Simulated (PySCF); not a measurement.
Ag(OPMe3)(CF3), C4H9AgF3OP (singlet state).
Bonds: Ag1–O2, Ag1–C16, O2–P3, P3–C4, P3–C5, P3–C6, C16–F17, C16–F18, C16–F19. Hydrogens: H7, H8, H9 on C4; H10, H11, H12 on C5; H13, H14, H15 on C6.

The calculation used PySCF 2.14.0, PBE0-D3(BJ)/def2-SVP geometry optimisation, gas phase, def2 core potentials past Kr.

Question: How far are the bound atoms from Ag1?

Answer: 2 atoms: C16 2.071 Å, O2 2.139 Å. The nearest atom not counted as bound is F19, at 2.90 Å (others tie with it).

Question: What is the shape at Ag1?

Answer: Almost linear: angle 177.2°.

Question: What are the other bond lengths?

Answer: O2–P3 1.526 Å; P3–C4, P3–C5, P3–C6 1.805 Å; C16–F17, C16–F18, C16–F19 1.358 Å. (A selection.)

Question: Give some angles away from the centre.

Answer: Ag1–O2–P3 119.9°, O2–P3–C4 112.6°, O2–P3–C5 110.1°, C4–P3–C5 107.3°, Ag1–C16–F17 113.9°, F17–C16–F18 105.0°.

Point group: near Cs, missed by 0.30 Å at most; the miss may be what the optimiser left on a soft mode. Charge 0, singlet. Not checked by PBE0-D3(BJ)/def2-SVP frequencies.

Timing: the PBE0-D3(BJ)/def2-SVP geometry optimisation behind this (19 atoms in its input) took 14 min of wall time on one thread of Arm Neoverse N1, with a peak memory of 1 GiB. The host was shared with other jobs.
